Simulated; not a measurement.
Relaxation path of S4Si (start arrangement: linear chain, atoms in the order S-Si-S-S-S). Calculation: PBE0-D3(BJ)/def2-TZVP, restricted.

```xyz
5

S      0.0000     0.0000    -4.4254
Si     0.0000     0.0000    -2.2127
S      0.0000     0.0000     0.0000
S      0.0000     0.0000     2.2127
S      0.0000     0.0000     4.4254
```
Charge 0, spin multiplicity 1.

Energy above the end point at the optimiser's evaluations (trial steps that it rejected included):

```
evaluation | kcal/mol
        1 | ############################## 72.73
        2 | ############# 32.45
        3 | ####### 16.74
        4 | ## 4.67
        5 | # 1.34
        6 |  0.48
        7 |  0.02
        8 |  0.01
        9 |  0.00
       10 |  0.00
```

Distances along the way (Å):

| evaluation | S3–S4 |
|---|---|
| 1 | 2.21 |
| 2 | 2.32 |
| 4 | 2.79 |
| 6 | 3.22 |
| 8 | 3.60 |
| 10 | 3.63 |

Outcome: it ends as a complex of S2Si + S2 (closest contact S3···S4 3.6 Å); not converged to a minimum (a soft mode at 27i cm⁻¹ is left) (C∞v). The multiplicity was held at 1; other spin states were not compared, and one may lie lower. Distances between the pieces and their soft modes are only loosely converged. Another start of this set ends 64.1 kcal/mol lower at this level (planar, 5 bonds (1 S with 1 neighbour, 3 S with 2 neighbours, 1 Si with 3 neighbours); C2v).
